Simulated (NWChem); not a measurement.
# C2H5NOSi; SMILES [Si@H]1(N=CO1)C

```xyz
10

C     -0.0506    -1.9559     0.4960
Si     0.0515    -0.3774    -0.4644
N      1.1195     0.9200     0.1166
C      0.0138     1.5285     0.3484
O     -1.1189     0.8358     0.0354
H     -0.0590    -1.7519     1.5765
H      0.8160    -2.5966     0.2675
H     -0.9626    -2.5137     0.2310
H      0.0168    -0.5927    -1.9353
H     -0.1270     2.5380     0.7686
```
Atoms are numbered in this order, from 1.

Program: NWChem. Pople sets run with spherical d functions. STO-3G and 3-21G are far too small for this property and stand as cheap habits. Structure relaxed at the PBE0/def2-SVP level. B3LYP is NWChem's, with the RPA form of VWN correlation. Field at 589 nm.

### Question
Order these by “isotropic polarisability (bohr³)”, lowest first: B3LYP/6-31G*; B3LYP/def2-SVPD; B3LYP/STO-3G.

### Answer
B3LYP/STO-3G (26.3), B3LYP/6-31G* (46.2), B3LYP/def2-SVPD (57.1)
